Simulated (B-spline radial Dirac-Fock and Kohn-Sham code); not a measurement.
# Two-hole binding energies of Ra⁷²⁺

System: the Ra⁷²⁺ ion, [Ne] 3s2 3p4.

Input of the calculation (task.json; shells as n, l, electrons):

```json
{"items": [{
  "Z": 88,
  "q": 72,
  "cfg": [[1, 0, 2], [2, 0, 2], [2, 1, 6], [3, 0, 2], [3, 1, 4]],
  "A": 226,
  "rrms": 5.7211,
  "do": ["binding", "quiet", "double"]
}]}
```

Run with: `python xray_run.py task.json out`

Method: Dirac-Fock (average of configuration) total-energy differences with a finite nucleus, the Breit interaction including its frequency dependence, and self-energy and vacuum-polarisation corrections. Computed with a B-spline atomic structure program. U is the two-hole binding energy less the two single-hole energies, the effective repulsion of the holes after relaxation. Each two-hole energy is an average over J within one jj subconfiguration.

```
       holes  E(a) (eV)  E(b) (eV)  E(ab) (eV)  U (eV)
        1s⁻²   110362.1   110362.1    222717.9  1993.7
1s⁻¹ 2p1/2⁻¹   110362.1    24727.2    135782.5   693.2
        2s⁻²    25414.6    25414.6     51234.0   404.7
2s⁻¹ 2p1/2⁻¹    25414.6    24727.2           ?       ?
     2p1/2⁻²    24727.2    24727.2     49960.2   505.7
2p1/2⁻¹ 3s⁻¹    24727.2    10124.8     35067.1   215.1
```

Task: Give the missing two-hole energy and U.

Result: E(ab) = 50538.8 eV and U = 396.9 eV.
